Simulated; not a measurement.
Consider the substitution at a C–Zn bond: `N[CH2][ZnH]` + `CCN` → `CCNCN` + `[ZnH2]`.

Gas-phase electronic energies from the program, PBE0-D4/def2-TZVP geometries. CCSD(T)/CBS is the MP2 limit (def2-TZVPP, def2-QZVPP) plus CCSD(T) − MP2 in def2-TZVPP, frozen cores. Functionals use def2-TZVPP. B3LYP here is the variant with VWN-RPA as its local correlation; programs differ in this. Scalar relativity is left out up to krypton. Each species was taken in one conformer, which may not be the lowest.

Q: Is it downhill or uphill in electronic energy at CCSD(T)/CBS, and by how much? (Estimate.)

A: The calculation gave: Uphill: ΔE = +0.16 eV.

Q: What do these levels give: PBE0-D4, B3LYP-D4, ωB97M-V, B2PLYP, PBE0, B3LYP, CCSD/def2-TZVPP, CCSD(T)/def2-TZVPP, MP2/def2-QZVPP, HF/CBS(def2), MP2/CBS(def2), CCSD/CBS(def2)? (Best estimate.)

A: the program gave: PBE0-D4 0.10, B3LYP-D4 0.11, ωB97M-V 0.10, B2PLYP 0.15, PBE0 0.14, B3LYP 0.17, CCSD/def2-TZVPP 0.10, CCSD(T)/def2-TZVPP 0.11, MP2/def2-QZVPP 0.19, HF/CBS(def2) 0.00, MP2/CBS(def2) 0.21, CCSD/CBS(def2) 0.15 eV.

Largest T1 diagnostic among the species: 0.016.

In def2-TZVPP, CCSD(T) changes the Hartree–Fock value by +0.12 eV (the triples alone add +0.01 eV) and MP2 changes it by +0.17 eV. From PBE to PBE0 (25 % exact exchange), in def2-TZVPP and without D4, ΔE moves by −0.05 eV. The D4 term adds −0.06 eV with B3LYP and −0.04 eV with PBE0; it sums over pairs of atoms, weighted by their polarisabilities, and B3LYP, whose exchange is more repulsive, gets the larger term.

Wall times of runs on species here (3 to 15 atoms): PBE0-D4/def2-TZVPP single point (4 runs), 0.75 to 3.3 s each on 2 to 4 threads; B97M-V/def2-TZVPP single point (3 runs), 1.8 to 11 s each on 2 threads; MP2/def2-QZVPP single point (2 runs), 8.5 to 32 s each on 2 to 4 threads; CCSD(T)/def2-TZVPP single point (2 runs), 19 s to 14 min each on 2 to 4 threads. The processor was Arm Neoverse V2 (where recorded). Some hosts were shared, so the times are rough. The program was a development build.
